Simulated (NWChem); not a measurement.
System: C₂H₅NOSi; SMILES N1[Si@H](OC=1)C

```xyz
10

C     -0.0506    -1.9559     0.4960
Si     0.0515    -0.3774    -0.4644
N      1.1195     0.9200     0.1166
C      0.0138     1.5285     0.3484
O     -1.1189     0.8358     0.0354
H     -0.0590    -1.7519     1.5765
H      0.8160    -2.5966     0.2675
H     -0.9626    -2.5137     0.2310
H      0.0168    -0.5927    -1.9353
H     -0.1270     2.5380     0.7686
```
Atoms are numbered in this order, from 1.

Program: NWChem. All runs use the structure optimised with PBE0/def2-SVP. Level: PBE0/def2-SVP with SMD (1 M gas to 1 M solution), gas-phase geometry. Reactions with the solvent are ignored.

```csv
solvent,dielectric constant,solvation free energy (kcal/mol),cavity-dispersion-structure term (kcal/mol),dipole in solution (D)
water,78.4,-5.1,2.9,2.54
1-propanol,20.5,-5.3,2.2,2.52
acetone,20.5,-5.8,0.7,2.55
"N,N-dimethylformamide",37.2,-5.3,1.2,2.57
benzene,2.27,-3.5,0.1,2.33
```
